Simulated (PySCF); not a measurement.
## Relativistic effects on the NMR shieldings of Pt(allyl)Me(PH3) (SMILES [CH3][Pt+]12(<-[PH3])<-[CH2]=[CH]->1[CH2-]->2)

Geometry:
| atom | x (Å) | y (Å) | z (Å) |
| --- | --- | --- | --- |
| Pt1 | 0.047 | -0.032 | -0.068 |
| C2 | 1.333 | 0.066 | 1.634 |
| C3 | 0.011 | -0.257 | 2.076 |
| C4 | -1.077 | 0.587 | 1.814 |
| H5 | 1.680 | 1.106 | 1.680 |
| H6 | 2.117 | -0.685 | 1.762 |
| H7 | -0.193 | -1.284 | 2.402 |
| H8 | -0.946 | 1.674 | 1.771 |
| H9 | -2.086 | 0.236 | 2.041 |
| C10 | 1.497 | -0.355 | -1.524 |
| H11 | 1.594 | 0.540 | -2.165 |
| H12 | 1.237 | -1.203 | -2.181 |
| H13 | 2.484 | -0.560 | -1.085 |
| P14 | -1.559 | 0.031 | -1.655 |
| H15 | -2.577 | -0.961 | -1.654 |
| H16 | -1.187 | -0.073 | -3.024 |
| H17 | -2.403 | 1.170 | -1.764 |

Level of theory for the GIAO shieldings: PBE0/pcSseg-1 (x2c-TZVPall-2c with s functions decontracted on Pt, pcSseg-1 with s functions decontracted on P), gas phase, finite nuclei, PBE0-D3(BJ)/def2-SVP geometry (PySCF 2.14 with density-fitted X2C routines).

Equivalent atoms are averaged.

Isotropic shieldings, SFX2C-1e:
```json
{"atoms": "Pt1", "σ (ppm)": "4244"}
{"atoms": "P14", "σ (ppm)": "471.8"}
{"atoms": "C2/C4", "σ (ppm)": "124.4"}
{"atoms": "C3", "σ (ppm)": "70.2"}
{"atoms": "C10", "σ (ppm)": "183.4"}
{"atoms": "H5/H6/H8/H9", "σ (ppm)": "28.23"}
{"atoms": "H7", "σ (ppm)": "26.34"}
{"atoms": "H11/H12/H13", "σ (ppm)": "30.64"}
{"atoms": "H15/H16/H17", "σ (ppm)": "26.90"}
```

(1) What does spin–orbit coupling add to each value?

(2) How much does spin–orbit coupling lower the total energy, and what happens to the HOMO–LUMO gap?

Answers

(1) 
| atoms | place against the nearest atom past Zn | spin change | σ, full (ppm) |
| --- | --- | --- | --- |
| Pt1 | itself | +4201 | 8445 |
| P14 | bonded | +39.5 | 511.4 |
| C2/C4 | bonded | +2.7 | 127.0 |
| C3 | bonded | +0.7 | 70.9 |
| C10 | bonded | +16.3 | 199.7 |
| H5/H6/H8/H9 | 2 bonds away | -0.05 | 28.18 |
| H7 | 2 bonds away | +0.51 | 26.85 |
| H11/H12/H13 | 2 bonds away | -0.40 | 30.24 |
| H15/H16/H17 | 2 bonds away | +0.54 | 27.44 |

Spin change: spin–orbit X2C less spin-free X2C; at a heavy nucleus it also holds the spin-dependent field terms, which shield all compounds of the element alike (a few ppm at F already). Among H and C the largest spin change is at C10 (bonded): shielded by 16.3 ppm, so its chemical shift falls against a spin-free estimate.

(2) With screened-nuclear spin–orbit coupling the energy falls by 468.2 eV, nearly all of it in the cores of the heavy atoms; the gap goes from 5.82 to 5.70 eV.

Cost: of two timed runs behind this (inputs of 17 atoms), the shorter took 2.6 min of wall time and the longer 11 min, on one thread of Arm Neoverse V1. The hosts were shared with other jobs, which can slow a run.
